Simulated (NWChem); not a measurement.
|  | SMILES | formula | geometry optimised at |
|---|---|---|---|
| A | O[SiH](Br)N | SiNH4OBr | PBE0/def2-SVP |
| B | N[Si](N)(F)Cl | SiN2H4ClF | PBE0/def2-SVP |
| C | [Be]([F])[SH] | BeHSF | B3LYP/6-31G* (spherical d) |
| D | [Cl][Be][OH] | BeHOCl | PBE0-D3(BJ)/def2-TZVP |

Question: Rank by dipole moment, lowest first, as NWChem gives it at PBE/6-31G*. Flexible species stand in one conformer each, which need not be the lowest.

Answer: C (0.98 D), A (1.39 D), D (2.35 D), B (2.82 D)
